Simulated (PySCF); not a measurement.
CH9NPSi2 (doublet state).
Numbering: `[CH3:1][N:2]([SiH3:3])[SiH2:4][PH:5]` (hydrogens: H6, H7, H8 on C1; H9, H10, H11 on Si3; H12, H13 on Si4; H14 on P5)

Geometry (GFN2-xTB, Å), atoms numbered from 1 in this order:
```
atom  x, y, z in Å
C1    -1.259   -1.191    0.341
N2    -0.315   -0.101    0.457
Si3   -1.012    1.474    0.712
Si4    1.295   -0.495   -0.045
P5     2.663    1.208    0.350
H6    -2.126   -1.008    0.973
H7    -1.608   -1.309   -0.689
H8    -0.797   -2.128    0.649
H9    -1.799    1.873   -0.464
H10   -1.909    1.335    1.864
H11    0.088    2.393    0.963
H12    1.320   -0.859   -1.476
H13    1.692   -1.689    0.722
H14    3.768    0.498   -0.099
```

The hyperfine couplings belong to this conformer and change with its torsions.

Method: UKS B3LYP, pcH-1 on C H N P Si, non-relativistic, mean-field spin-orbit, GIAO in PySCF. Geometry: GFN2-xTB, one conformer, isolated molecule. Couplings are sensitive to structure, and on GFN2-xTB geometries they can be far from those on DFT ones, by a factor of two or more for some ions and for spin on atoms past the first row. Stability of the SCF solution: not tested.

Question: Where do the isotropic ENDOR lines of H12/H13, H14, H6/H7/H8 and P5 fall at 332.5 mT, to first order?

Answer: For S = 1/2 in fast tumbling each set of equivalent nuclei gives two lines, ν± = |νn ± a/2| to first order, with νn = g_N μN B/h and μN/h = 7.62259 MHz/T.

| nuclei | isotope | g_N | νn (MHz) | a_iso (MHz) | lower line (MHz) | upper line (MHz) |
| --- | --- | --- | --- | --- | --- | --- |
| H12/H13 | 1H | 5.5857 | 14.16 | 47.21 | 9.45 | 37.76 |
| H14 | 1H | 5.5857 | 14.16 | -35.04 | 3.36 | 31.68 |
| H6/H7/H8 | 1H | 5.5857 | 14.16 | 1.06 | 13.63 | 14.69 |
| P5 | 31P | 2.2632 | 5.74 | 110.84 | 49.68 | 61.16 |

Question: Which pairs are centred on the nuclear Larmor frequency, and which on half the coupling?

Answer: Centred on νn, since |a| < 2νn: H6/H7/H8. Centred on |a|/2 and split by 2νn: H12/H13, H14 and P5.

Question: At what field would the lower line of P5 fall to zero frequency?

Answer: Where νn = |a|/2, that is B = 55.42 MHz/(2.2632 × 7.62259 MHz/T) = 3210 mT, as far as first order holds there.

Class means assume fast exchange of nuclei equivalent by connectivity; if that motion is slow, each nucleus keeps its own coupling.

Cost: the PySCF run behind this (14 atoms in its input) took 61 s of wall time on one thread of Arm Neoverse V2, with a peak memory of 0.92 GiB. The host was shared, so the time is rough.
